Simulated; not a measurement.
Total energies of Al(NH2tBu)Et3 (C₁₀H₂₆AlN) from the program at PBE0-D4/def2-SVP, gas phase (1 Eh = 27.2114 eV = 2625.5 kJ/mol). The reference geometry is relaxed at PBE-D4/def2-SVP.

```csv
state,geometry,energy (Eh)
charge 0 singlet,reference,-692.90589
charge 1 doublet,reference,-692.61673
charge -1 doublet,reference,-692.84127
free Al atom (doublet),–,-242.16443
free N atom (quartet),–,-54.47898
free C atom (triplet),–,-37.76066
free H atom (doublet),–,-0.50029
```

Problem. Work out the vertical ionisation energy to the doublet.

Solution. E(charge 1 doublet) − E(charge 0 singlet) = -692.61673 − (-692.90589) = 0.28916 Eh = 7.87 eV. For comparison, −ε of the highest occupied level is 6.14 eV at this level, 1.73 eV less.

Problem. Work out the vertical electron affinity, to the doublet.

Solution. E(charge 0 singlet) − E(charge -1 doublet) = -692.90589 − (-692.84127) = -0.06462 Eh = -1.76 eV; negative, so the extra electron isn't bound. The basis lacks diffuse functions, which makes affinities too small.

Problem. Give the fundamental gap IE − EA, the Mulliken electronegativity (IE + EA)/2 and the hardness (IE − EA)/2.

Solution. From the values in Eh: IE − EA = 0.28916 − (-0.06462) = 0.35378 Eh = 9.63 eV; (IE + EA)/2 = 3.06 eV; (IE − EA)/2 = 4.81 eV. The HOMO–LUMO gap of the same run is 6.65 eV, 2.98 eV smaller than the fundamental gap.

Problem. What is the binding energy per atom against free atoms?

Solution. Atoms: 1 × (-242.16443) + 1 × (-54.47898) + 10 × (-37.76066) + 26 × (-0.50029) = -687.25755 Eh. Binding: -687.25755 − (-692.90589) = 5.64834 Eh = 153.70 eV, or 4.04 eV for each of 38 atoms (no zero-point energy, no counterpoise term).

At PBE0-D4/def2-SVP the highest occupied level of the charge -1 doublet lies above zero (up to 3.10 eV). By energy differences it is unbound by 1.76 eV (vertical, to the charge 0 singlet, at PBE0-D4/def2-SVP) and held by the finite basis.

Time and hardware: 3 timed runs behind this (PBE0-D4/def2-SVP single point; inputs of 38 atoms) took 8 to 83 s of wall time each, on 4 threads of Intel Xeon 6975P-C. Launch command: `dft run in.yaml --threads 4 --pin off --events-out ev --progress --plain --max-ram 6963MiB`. The hosts were shared, so the times are rough. The program was a development build.
